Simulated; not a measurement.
Ca I, 20 electrons, occupied as [Ar] 4s2. Calculated with a radial shooting solver on a logarithmic mesh with Libxc functionals: scalar-relativistic Kohn-Sham, LDA (Slater exchange, VWN5 correlation), spin-polarised, spherical densities, finite nucleus; Fermi nuclear charge, rms radius 3.4776 fm.

Normalised radial functions P(r) = r R(r), r in bohr:

r	3p	3d
0.007444	0.0046	0.0000
0.01119	0.0099	0.0000
0.01683	0.0210	0.0001
0.02531	0.0434	0.0004
0.03807	0.0861	0.0013
0.05725	0.1608	0.0040
0.08609	0.2741	0.0115
0.1295	0.4063	0.0307
0.1947	0.4795	0.0748
0.2928	0.3550	0.1617
0.4403	-0.0623	0.3019
0.6621	-0.6292	0.4725
0.9956	-0.9447	0.6026
1.497	-0.7661	0.6183
2.252	-0.3547	0.5193
3.386	-0.0859	0.3656
5.092	-0.0087	0.2045
7.657	-0.0002	0.0767
11.51	0.0000	0.0156

3p: eigenvalue -27.991 eV, 1 radial node at r = 0.420 bohr, <r> = 1.27 bohr, 90 % of the charge inside 1.97 bohr. 3d (empty): eigenvalue -2.136 eV, 0 radial nodes, <r> = 2.32 bohr, 90 % of the charge inside 4.29 bohr.

Timing: the run behind this needed 3.3 s (wall time) on one thread (processor not recorded).
